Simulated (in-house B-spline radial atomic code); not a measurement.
A calculation on Cr8+: its settings, and results tabulated from the run. Computed with a B-spline radial code for spherical atoms: scalar-relativistic (X2C) TPSS, spin-polarised, spherical fractional occupations, Fermi nucleus of rms radius 3.6452 fm.

Command:
```bash
python run_scf.py task.json out
```
Settings (nuclear radius in fm, mass in u):
```
Z                24
configuration    [Ne] 3s2 3p4
hamiltonian      x2c
method           tpss,tpss
spin_polarised   True
nucleus          fermi
rms_radius       3.6452
atomic_mass      51.9405
speed_of_light   137.035999084
```

Output (hartree, bohr):
```
 radial grid: 64 intervals, B-splines of order 8, outer radius 7.931 bohr

 iter        energy (Eh)    residual
    1       -1028.384036    3.45e-02
    2       -1028.385485    1.00e-03
    3       -1028.385485    5.11e-04
    4       -1028.385486    2.62e-04
    5       -1028.385486    1.14e-05
    6       -1028.385486    1.05e-06
    7       -1028.385486    1.39e-07

 total energy                     -1028.38549
 kinetic                            1040.8537
 electron-nucleus                  -2348.7313
 Hartree                             323.2242
 exchange-correlation                -43.7320

 orbital      occ     eigenvalue          <r>       <r^2>       <1/r>       r_max
 1s up      1.000      -223.1780    0.0632268  0.00538868     24.1694     0.04128
 1s down    1.000      -223.1346    0.0632189  0.00538723     24.1716     0.04128
 2s up      1.000       -31.2834     0.291581    0.100448     5.11497      0.2428
 2s down    1.000       -31.2557     0.291453    0.100306     5.11389      0.2428
 2p up      3.000       -27.3380     0.258699   0.0822887     4.96964      0.1971
 2p down    3.000       -27.2909     0.258688   0.0822284     4.96779      0.1973
 3s up      1.000        -8.5660     0.813888     0.75403     1.75155      0.7377
 3s down    1.000        -8.3765     0.817566    0.761549     1.74362      0.7395
 3p up      3.000        -7.4192     0.828275    0.791128     1.65403      0.7401
 3p down    1.000        -7.2379     0.833182    0.801566     1.64581      0.7425
```

Radii and densities under X2C are those of the two-component orbitals, without the picture-change correction, which makes inner s shells of heavy atoms about 5 % too small.

Timing: the run behind this took 0.15 s of wall time on one thread (processor not recorded).
